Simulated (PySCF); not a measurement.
In(H)(Br)(Et), C2H6BrIn, SMILES [Br][InH][CH2]C (PBE0/def2-SVP optimised geometry):

```
10

In     0.139     0.774     0.000
H     -0.502     2.374     0.000
Br     2.658     0.774     0.000
C     -0.689    -1.226    -0.001
C     -2.208    -1.322     0.001
H     -0.246    -1.726     0.876
H     -0.249    -1.723    -0.882
H     -2.658    -0.843    -0.883
H     -2.655    -0.847     0.888
H     -2.542    -2.374    -0.001
```

Method: PBE0/def2-TZVP, def2 effective core potentials past Kr (PySCF).

Task: What are the frontier orbital energies and the dipole moment?

Result: HOMO-2 -8.12 eV, HOMO-1 -7.94 eV, HOMO -7.40 eV, LUMO -1.67 eV, LUMO+1 -0.70 eV; dipole moment 3.60 D.

On the same geometry PBE/def2-TZVP, def2 effective core potentials past Kr run with PySCF gives HOMO-2 -6.92 eV, HOMO-1 -6.72 eV, HOMO -6.23 eV, LUMO -2.37 eV, LUMO+1 -1.56 eV; dipole moment 3.49 D.
